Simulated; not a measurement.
Consider the formal exchange of groups at the In–N bond: `[CH3][In]([NH2])[NH2]` + `FC(S)[TeH]` → `[CH3][In]([NH2])[TeH]` + `NC(F)S`.

Isolated molecules relaxed with PBE0-D4/def2-TZVP; ΔE leaves out vibrations. CBS: MP2 limit from def2 TZ/QZ plus the TZ coupled-cluster correction, frozen cores. Functionals use def2-TZVPP. HSE06 is defined as in plane-wave codes. Elements past krypton have def2 core potentials. For In, Te outer-core shells are correlated without core-valence functions, which leaves a few kJ/mol of doubt a bond. Each species was taken in one conformer, which may not be the lowest.

CCSD(T)/CBS gives -124.7 kJ/mol.

(1) Another level gave -133.5 kJ/mol. Which?
A. BLYP/def2-TZVPP
B. HSE06/def2-TZVPP
C. CAM-B3LYP-D4/def2-TZVPP
D. revPBE/def2-TZVPP

(2) What do rigid-rotor, harmonic-oscillator terms from PBE0-D4/def2-TZVP frequencies (298.15 K, 1 bar) make of the CCSD(T)/CBS value? (Best estimate.)

Largest T1 diagnostic among the species: 0.013.

Results:

(1) C. CAM-B3LYP-D4 -133.5, HSE06 -143.1, revPBE -129.3, BLYP -124.4 kJ/mol.

(2) The program gave: ΔZPE = +8.5 kJ/mol, ΔH = -117.1 kJ/mol, ΔS = -8 J/(mol·K), ΔG = -114.6 kJ/mol. Modes under 50 cm⁻¹ make the entropy rough.

Leaving LDA and LC-ωPBE aside and taking each functional with its dispersion term where it has one, the values, not all of them listed here, spread over 25.7 kJ/mol, from r2SCAN0-D4 to BLYP-D4. LDA lies −9.5 kJ/mol from PBE without D4. In def2-TZVPP, CCSD(T) changes the Hartree–Fock value by +31.1 kJ/mol (the triples alone add +3.7 kJ/mol) and MP2 changes it by +30.7 kJ/mol. From PBE to PBE0 (25 % exact exchange), in def2-TZVPP and without D4, ΔE moves by −10.6 kJ/mol.

CCSD(T)/CBS has its own doubt, a few kJ/mol and more with outer-core shells, so smaller differences from it don't rank the levels.

Wall-clock times of runs on species here (7 to 11 atoms): BLYP-D4/def2-TZVPP single point (4 runs), 2 to 4.3 s each on 2 to 4 threads; CAM-B3LYP-D4/def2-TZVPP single point (4 runs), 2.9 to 11 s each on 2 to 4 threads; r2SCAN0-D4/def2-TZVPP single point (4 runs), 4.3 to 10 s each on 2 to 4 threads; PBE0-D4/def2-TZVP vibrational analysis (4 runs), 85 s to 3.9 min each on 2 to 4 threads, plus one NVIDIA H100 GPU for one of the runs. They ran on various AMD EPYC and Arm Neoverse processors (where recorded). Some hosts and some GPUs were shared, and the program was a development build.
